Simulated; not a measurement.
Reactions of C$_{2}$H$_{5}$FSSi, SMILES `FC=C([SiH3])S`.

Gas-phase electronic energies from the program, PBE0-D4/def2-TZVP geometries. CCSD(T)/CBS is the MP2 limit (def2-TZVPP, def2-QZVPP) plus CCSD(T) − MP2 in def2-TZVPP, frozen cores. This one scheme is used for every species, atoms too. Double bonds are as drawn, so ΔE can hold a change between cis and trans. DFT in def2-TZVPP. Open shells (•) are unrestricted, without spin–orbit coupling. Spin–orbit coupling would lower the free atoms: a little for C, F, S, Si. One conformer a species, not always the lowest.

| reaction | ωB97X-V (kcal/mol) | CCSD/CBS(def2) (kcal/mol) | CCSD(T)/CBS(def2) (kcal/mol) |
| --- | --- | --- | --- |
| `F/C=C(\[SiH3])S` → `FC1C[SiH2]S1` | -32.1 | -30.8 | -30.6 |
| `F/C=C(\[SiH3])S` + `[SiH3]OCS` → `[SiH3]OCS[SiH3]` + `F/C=C\S` | -14.5 | -14.7 | -14.6 |
| `F/C=C(\[SiH3])S` → `C=C(F)S[SiH3]` | -14.6 | -14.5 | -14.4 |
| `F/C=C(\[SiH3])S` → `C[Si]1(F)CS1` | -81.2 | -83.4 | -83.0 |
| `F/C=C(\[SiH3])S` → `F/C=C\S` + `[SiH2]` | 57.4 | 53.7 | 55.2 |
| `F/C=C(\[SiH3])S` + `C=CCF` → `FC/C=C/[SiH3]` + `F/C=C\S` | -1.9 | -1.9 | -1.7 |
| `F/C=C(\[SiH3])S` → 2 C• + F• + 5 H• + S• + Si• | 845.7 | 825.7 | 840.8 |
| `F/C=C(\[SiH3])S` + H₂ → `C=C([SiH3])S` + H–F | -21.4 | -26.3 | -25.5 |
| `F/C=C(\[SiH3])S` + `SS` → `F/C=C(\[SiH3])SS` + H₂S | -5.1 | -5.2 | -5.7 |

Largest T1 diagnostic: 0.014, for `[SiH2]`.

Wall times of runs on species here (2 to 13 atoms): PBE0-D4/def2-TZVPP single point (16 runs), 0.05 to 4.2 s each on 2 to 4 threads; CCSD(T)/def2-TZVPP single point (16 runs), 0.1 s to 2.8 min each on 2 to 4 threads, plus one NVIDIA H100 GPU for one of the runs. They ran on various AMD EPYC, Arm Neoverse and Intel Xeon processors (where recorded). Some hosts and some GPUs were shared, so the times are rough. The program was a development build.
